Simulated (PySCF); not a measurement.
## MF for M along the halogens

CCSD(T) with double-zeta basis sets in PySCF, for the lowest determinant that a PBE0 search found; no spin–orbit coupling. De refers to high-spin ground-configuration atoms.

| M | basis | reference, frozen orbitals | state (unpaired electrons) | Re (Å) | ωe (cm⁻¹) | De (eV) |
| --- | --- | --- | --- | --- | --- | --- |
| F | def2-SVP | RHF, 2 | singlet (closed shell) | 1.435 | 834 | 1.27 |
| Cl | x2c-SVPall | RHF, 6 | singlet (closed shell) | 1.677 | 718 | 2.02 |
| Br | def2-SVP | RHF, 10 | singlet (closed shell) | 1.801 | 629 | 2.09 |
| I | def2-SVP | RHF, 5 | singlet (closed shell) | 1.961 | 598 | 2.25 |
| At | def2-SVP | RHF, 5 | singlet (closed shell) | 2.058 | 557 | 2.18 |

The shortest bond is that of F2 (1.435 Å), the longest that of AtF (2.058 Å).

The rows differ in basis set, which adds steps of its own.

Relativity is treated differently too: F no relativity; Cl spin-free X2C; Br no relativity; I scalar-relativistic core potentials; At scalar-relativistic core potentials.

Down a group bonds as a rule get longer and wavenumbers fall, partly through the reduced mass; this series shows no clear exception.

Correlated steps freeze the inner cores (2 to 10 orbitals); shallow outer-core shells are correlated. Correlated levels converge slowly with the basis: in double zeta they bind strong bonds too weakly, by up to about 1 eV, and carry superposition errors of some tenths. These are scalar-relativistic numbers at best; spin–orbit coupling would shift them, the dissociation energy most. Where the molecule has an RHF reference, its open-shell atoms are computed with UHF.
